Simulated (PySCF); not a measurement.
Geometry (Å), atoms numbered from 1 in this order:
```xyz
18

C    -1.5668   -1.4357    0.7077
C    -1.2313   -0.3645    0.0033
C    -2.2129    0.4155   -0.8187
C     0.1699    0.1425   -0.0248
O     1.0405   -0.6246    0.7243
Si    2.6440   -0.5307    0.9412
C     0.4423    1.6402   -0.1749
C     0.6827    0.8872   -1.2059
F     1.1360    0.7977   -2.4436
H    -2.5780   -1.8034    0.7242
H    -0.8395   -1.9752    1.2869
H    -3.2017   -0.0266   -0.7430
H    -1.9114    0.4262   -1.8656
H    -2.2587    1.4486   -0.4764
H     2.8220   -1.6822    1.8078
H     3.3712   -0.6385   -0.3258
H     3.0171    0.7401    1.5704
H     0.4658    2.5898    0.3012
```

[PySCF 2.14: shieldings: GIAO PBE0/pcSseg-1; GFN2-xTB structure; gas phase; one conformer; one averaged value for each set of equivalent atoms; non-relativistic Hamiltonian]

List the cross peaks expected in HSQC, COSY and HMBC spectra.

## Answers



HSQC (one-bond C–H):
```csv
δH,δC
5.94 (H11),122.4 (C1)
5.89 (H18),97.5 (C7)
5.68 (H10),122.4 (C1)
1.65 (H12/H13/H14),25.5 (C3)
```

COSY cross peaks (H two or three bonds apart, from the bond graph; peaks can be absent where the dihedral angle is near 90°):
```csv
δH,δH
5.94 (H11),5.68 (H10)
```

HMBC (two and three bonds, from the bond graph):
```csv
δH,δC
5.94 (H11),"150.6 (C2), 74.3 (C4), 25.5 (C3)"
5.89 (H18),"169.7 (C8), 150.6 (C2), 74.3 (C4)"
5.68 (H10),"150.6 (C2), 74.3 (C4), 25.5 (C3)"
4.79 (H15/H16/H17),74.3 (C4)
1.65 (H12/H13/H14),"150.6 (C2), 122.4 (C1), 74.3 (C4)"
```

Scale: TMS for $^{1}$H, $^{13}$C (reference shieldings calculated alike).

Short H···H contacts in this conformer between protons four or more bonds apart (candidates for NOE cross peaks, intensity ∝ r⁻⁶): H10···H12 2.39 Å.

Shifts are as computed. Against solution values, carbons near 30 ppm lie about +3 ppm off and those near 130 ppm about +5 ppm. Of 1309 compounds with measured shifts, 239 miss one by over three times the rms of a fit or turn the order of signals round; such compounds aren't used in these exercises.

The PBE0/pcSseg-1 NMR shielding run behind this (18 atoms in its input) took 81 s of wall time on one thread of Arm Neoverse N1, with a peak memory of 0.82 GiB. The host was shared with other jobs, which can slow a run.
